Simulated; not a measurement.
Results of a calculation; reference values are marked as such.
Task: Isoelectronic series with 71 electrons, all held in the configuration [Xe] 4f14 5d1 6s2, which need not be the ground one along the series. Code: a radial shooting solver on a logarithmic mesh with Libxc functionals. Model: scalar-relativistic Kohn-Sham, r2SCAN, spin-polarised, spherical densities, finite nucleus; open shells are filled with parallel spins first (spin-orbit coupling, left out, can overturn this in heavy ions); meta-GGA in the generalised Kohn-Sham scheme; Fermi nuclear charge, rms radius of each element as measured or else 0.836 A^(1/3) + 0.57 fm. Total energies (hartree) and orbital eigenvalues (eV) (* marks an orbital that is empty in some or all of the ions):

ion    E (hartree)   5d down*      5d up    6s down
Lu     -14562.9975    -1.1911    -1.9111    -4.4784
Au8+   -18990.9339  -127.1542  -128.6901  -100.2901
Fr16+  -24161.7330  -342.9778  -345.0263  -264.7854
Lr32+  -37033.0714  -1004.578  -1007.591  -787.2044
Rg40+  -44969.4866  -1447.216  -1450.715  -1153.494

Estimate the row of Am24+.

Result: E (hartree) -30143.0814; 5d down* -636.2854; 5d up -638.8166; 6s down -492.9139.

Cost: 6 timed runs behind this took 0.26 to 2.9 s of wall time each (median 0.27 s), on one thread of Arm Neoverse V2. The hosts were shared with other jobs.
